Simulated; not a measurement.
Species: Sn2+. Configuration: [Ar] 3d10 4s2 4p5.75 4d10 5s2 6s0.25 (fractional occupations, a model configuration). All-electron calculation, scalar-relativistic Kohn-Sham, exchange-only LDA, spin-polarised, spherical densities, finite nucleus; open shells are filled with parallel spins first (spin-orbit coupling, left out, can overturn this in heavy ions); Fermi nuclear charge, rms radius 4.6519 fm. Program: a radial shooting solver on a logarithmic mesh with Libxc functionals.

Normalised radial functions P(r) = r R(r), r in bohr:

```
   r/bohr * 6s up (the largest magnitude, 0.508, reaches the edge; | marks zero)
 0.004654                             | *
 0.006307                             | *
 0.008548                             | *
  0.01168                             | *
  0.01583                             | *
  0.02145                             | *
   0.0293                             |*
  0.03971                            *|
  0.05425                           * |
  0.07353                         *   |
  0.09965                         *   |
   0.1361                            *|
   0.1845                             |   *
   0.2501                             |     *
   0.3416                             |  *
    0.463                        *    |
   0.6275                    *        |
   0.8572                         *   |
    1.162                             |       *
    1.574                             |               *
    2.151                             |         *
    2.915                     *       |
    3.951    *                        |
    5.397  *                          |
    7.315              *              |
    9.914                         *   |
    13.54                             *
```

6s up: eigenvalue -9.601 eV, 5 radial nodes at r = 0.0363, 0.144, 0.388, 0.956, 2.58 bohr, <r> = 5.08 bohr, 90 % of the charge inside 7.16 bohr.

The calculation behind this needed 0.21 s of wall time on one thread (processor not recorded).
